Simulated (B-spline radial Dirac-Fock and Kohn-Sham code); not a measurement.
Binding energies of Po⁷⁰⁺

System: Po⁷⁰⁺, configuration 1s2 2s2 2p6 3s2 3p2; nuclear rms radius 5.5628 fm (A = 209).

These are calculated numbers from an atomic code on a B-spline grid; the model is relaxed Dirac-Fock hole states (ΔSCF) with Breit and QED corrections and a finite nucleus. No correlation. Energies are counted from the vacuum level.

All terms are in eV, carry their sign (relaxation lowers the binding energy) and add up to the binding energy; ⟨r⟩ is the mean radius of the orbital in the initial state.

```
subshell  −ε (Koopmans)  relaxation    Gaunt  retardation  self-energy  vacuum polarisation  binding energy  ⟨r⟩ (bohr)
      1s       100031.9      -31.67  -378.02        33.47      -239.04                52.64         99469.2       0.016
      2s        23053.9       -5.56   -43.41         2.95       -37.98                 7.91         22977.8       0.064
   2p1/2        22428.7       -8.37   -72.90         6.42        -2.19                 0.66         22352.3       0.052
   2p3/2        19905.4       -6.06   -46.70        10.34        -3.61                -0.23         19859.2       0.061
      3s         9287.1       -0.54   -11.30         1.21       -10.39                 2.12          9268.2       0.156
      3p         8631.8       -0.56   -14.14         2.91        -1.18                 0.03          8618.8       0.159
```

For the deepest level, K (1s), the Breit terms make up -0.346 % of the binding energy, QED -0.187 % and orbital relaxation -0.032 %.

Spin-orbit splittings: 2p 2493.2 eV.

Going to the tabulated ground configuration of the next ion removes an electron from M2,3 (3p), computed at 8618.8 eV. NIST lists 9050 ± 60 eV as the ionisation energy of this species (theoretical), +431.15 eV from the computed value. Where a p, d or f shell is open in either ion the computed value averages over both j values and all terms, while the table refers to the lowest levels; that difference holds spin-orbit splitting (largest in heavy or highly charged ions), term energies where several electrons share open shells, and correlation, and it can reach 10 % or more.
